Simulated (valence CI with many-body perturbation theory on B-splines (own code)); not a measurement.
**Pa60+: key properties**

Method: valence CI with perturbative core correlation (CI+MBPT): three valence electrons over a frozen Dirac-Fock core [Ar] 3d10, radial functions for each j: 11 s, 11 p, 10 d, 8 f, 5 g, 2 h, with the one-electron correlation potential Σ1 (screened to all orders), the two-electron term Σ2, the three-electron term Σ3, Breit, model QED; selected single and double excitations, second order for the rest, scaled by the run's own slope (own B-spline code, finite nucleus).

The last digits are not significant, and no measured levels were compared; by estimate large intervals hold to a few tenths of a per cent, small ones and those within an open d or f shell to about a per cent.

Levels are named by their leading jj configuration (3d3/2^4 stands for four electrons in 3d with j = 3/2), which in mixed levels can hold well under half, so a name can repeat and another be missing.

Rates and lifetimes use the calculated energies. Strong lines usually hold to 10 to 20 %, long lifetimes can be off by a factor of two.

Problem. What is the ground level?

Solution. (4s^2 4p1/2) J=1/2, composition 100 % 4s²4p ²P°, g = 0.653.

Problem. What is the ionisation energy?

Solution. 4162.3 eV; NIST lists 4161 ± 10 eV (theoretical).

Problem. Where does the other parity begin?

Solution. At (4s 4p1/2^2) J=1/2, 144.4 eV.

Problem. Name the longest-lived excited levels whose lifetime is computed, and their main decay.

Solution. (4s 4p3/2 4d5/2) J=9/2 at 992.3 eV lives 7.75 ns, mostly by M1 to (4s 4p1/2 4d5/2) J=7/2; (4s^2 4p3/2) J=3/2 at 297.8 eV lives 3.16 ns, mostly by E1 to (4s 4p1/2^2) J=1/2.

Problem. How well does LS coupling describe the low levels?

Solution. Among the lowest 20 levels the leading LS term, summed over configurations, holds 64 % on average. For single configurations the figures are 64 % in LS and 98 % in jj coupling. Terms mix most in the J = 3/2 level at 667.9 eV, where the leading one holds 31 %.

The run behind this took 1.7 min (wall time) on one thread of Arm Neoverse V1. The host was shared with other jobs, which can slow a run.
